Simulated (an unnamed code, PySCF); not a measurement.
Stretching the N5–H6 bond in AlH6N (SMILES N.[AlH3]) (multiplicity 1 held, fragments rigid). Energies count from the point at 1.016 Å.
Geometry at that point (charge 0, multiplicity 1):
```tsv
atom	x (Å)	y (Å)	z (Å)
Al	-0.6463	-0.1085	0.4767
H	0.0671	-0.8154	1.7178
H	-1.0928	1.4142	0.6527
H	-1.5252	-1.0271	-0.4891
N	1.0080	0.1692	-0.7435
H	0.7469	0.6228	-1.6143
H	1.4448	-0.7187	-0.9734
H	1.7049	0.7502	-0.2863
```

R- and RO- levels are restricted; in cc, def2 and unpolarised 6-31G sets they are followed outwards from rest. U- levels take the lowest unrestricted solution at each point, which mixes spins at long bonds. Active spaces are followed from a long bond inwards. Curves can end on different states.

Correlated levels freeze the cores. Rows in 6-31G* carry no dispersion term and start afresh at each structure (6-31G* with six Cartesian d functions).

The values were computed with the unnamed code (Gaussian basis) for Hartree–Fock, density functionals and correlated methods; PySCF for 6-31G* rows.

Energies in kcal/mol.

```csv
R (Å),U-HF/6-31G*,R-SCS-MP2/cc-pV(T+d)Z,"CASSCF(2,2)/cc-pV(T+d)Z","FIC-MRCISD+Q on CASSCF(2,2)/cc-pV(T+d)Z"
0.813,32.5,32.8,33.7,32.7
0.914,5.6,6.3,6.8,6.3
1.016,0.0,0.0,0.0,0.0
1.118,5.7,4.5,3.8,4.4
1.219,17.1,14.5,13.1,14.3
1.372,38.9,33.9,30.8,33.2
1.524,61.6,54.1,48.8,52.7
1.778,82.8,84.4,73.8,80.6
2.032,90.3,108.0,90.8,100.1
2.337,93.3,127.1,101.8,113.5
2.743,94.4,139.4,107.6,120.7
3.251,94.7,139.1,109.4,123.1
```

Doubts at one or more of the structures used: a spin-contaminated determinant (U-HF/6-31G*); a restricted determinant that unrestricted orbitals would lower (R-SCS-MP2/cc-pV(T+d)Z).

The unnamed code is a quantum-chemistry and plane-wave program.
